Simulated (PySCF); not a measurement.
PBE0-D3(BJ)/def2-SVP geometry optimisation, IEF-PCM water with PySCF 2.14 and geomeTRIC: [Mn(CN)4]2-, charge -2, multiplicity 6. Start (model start, shaken):

```
9

Mn    0.0000    0.0045   -0.0041
C     1.2048    1.2114    1.2033
N     1.8917    1.9109    1.8834
C    -1.2275   -1.2109    1.2236
N    -1.8892   -1.9048    1.8904
C    -1.2078    1.1981   -1.2251
N    -1.9193    1.8715   -1.9184
C     1.2147   -1.2372   -1.2141
N     1.8932   -1.8936   -1.9286
```

```json
{"step": "0", "E − E(start) / kcal mol⁻¹": "0.00", "largest force / Eh bohr⁻¹": "0.04537"}
{"step": "1", "E − E(start) / kcal mol⁻¹": "-3.19", "largest force / Eh bohr⁻¹": "0.00274"}
{"step": "2", "E − E(start) / kcal mol⁻¹": "-3.28", "largest force / Eh bohr⁻¹": "0.00081"}
{"step": "3", "E − E(start) / kcal mol⁻¹": "-3.31", "largest force / Eh bohr⁻¹": "0.00052"}
{"step": "4", "E − E(start) / kcal mol⁻¹": "-3.31", "largest force / Eh bohr⁻¹": "0.00040"}
```

The optimisation met its thresholds. End point:

```
9

Mn   -0.0024   -0.0031   -0.0064
C     1.2365    1.2395    1.2289
N     1.9096    1.9199    1.8979
C    -1.2437   -1.2364    1.2357
N    -1.9117   -1.9192    1.9072
C    -1.2409    1.2260   -1.2557
N    -1.9241    1.8893   -1.9317
C     1.2329   -1.2516   -1.2388
N     1.9044   -1.9145   -1.9266
```

Metal–donor distances, start → end: C2 2.090 → 2.146 Å, C4 2.119 → 2.146 Å, C6 2.091 → 2.146 Å, C8 2.117 → 2.146 Å.

No frequencies were computed, so the end point may be a saddle point.

The job took 2.1 min on one thread of Arm Neoverse V1 (shared host), with 143 basis functions and a peak of 1.1 GiB, launched as `OMP_NUM_THREADS=1 python lf_run.py task.json out`.
